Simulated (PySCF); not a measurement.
Species: Pd(PH3)2(CO)2, C₂H₆O₂P₂Pd (singlet state).
Cartesian coordinates in Å at the PBE0-D3(BJ)/def2-SVP level; atoms count from 1:
```xyz
13
C2H6O2P2Pd angstrom
Pd    -0.6101    0.0029   -0.4203
P     -0.4662    0.0133    1.9794
H      0.2306    1.0297    2.6934
H      0.1068   -1.0681    2.7078
H     -1.6496    0.0886    2.7661
P      1.7033   -0.0370   -1.0573
H      2.5362   -1.1633   -0.8016
H      2.6417    0.9263   -0.5881
H      2.0608    0.0853   -2.4287
C     -1.3768    1.6999   -1.0186
O     -1.8237    2.6806   -1.3958
C     -1.4264   -1.6714   -1.0152
O     -1.8959   -2.6390   -1.3989
```

Computed with PBE0-D3(BJ)/def2-SVP geometry optimisation, gas phase, def2 core potentials past Kr (PySCF 2.14.0).

Which atoms are bound to Pd1, and at what distances?

4 atoms: C12 1.955 Å, C10 1.956 Å, P6 2.400 Å, P2 2.404 Å. The nearest atom not counted as bound is O13, at 3.10 Å (others tie with it).

List the angles at Pd1.

```json
{"angle": "C10–Pd1–C12", "degrees": "119.1", "distance of the outer atoms (Å)": "3.37"}
{"angle": "P2–Pd1–C12", "degrees": "109.4", "distance of the outer atoms (Å)": "3.57"}
{"angle": "P2–Pd1–C10", "degrees": "109.0", "distance of the outer atoms (Å)": "3.56"}
{"angle": "P6–Pd1–C10", "degrees": "108.1", "distance of the outer atoms (Å)": "3.54"}
{"angle": "P6–Pd1–C12", "degrees": "107.9", "distance of the outer atoms (Å)": "3.53"}
{"angle": "P2–Pd1–P6", "degrees": "102.0", "distance of the outer atoms (Å)": "3.73"}
```

What is the shape at Pd1?

Distorted tetrahedral: angles from 102.0° to 119.1°; τ4 = (360° − α − β)/141° = 0.93 with α and β the two widest (0 for a square, 1 for a tetrahedron).

What are the other bond lengths?

P2–H3 and 5 like bonds 1.424 Å; C10–O11, C12–O13 1.142 Å.

Give some angles away from the centre.

Pd1–C10–O11 178.5°, Pd1–C12–O13 178.1°.

Charge 0, singlet. Not checked by PBE0-D3(BJ)/def2-SVP frequencies.

The PBE0-D3(BJ)/def2-SVP geometry optimisation behind this (13 atoms in its input) took 4 min (wall time) on one thread of Intel Xeon Platinum 8488C, with a peak memory of 0.61 GiB. The host was shared with other jobs.
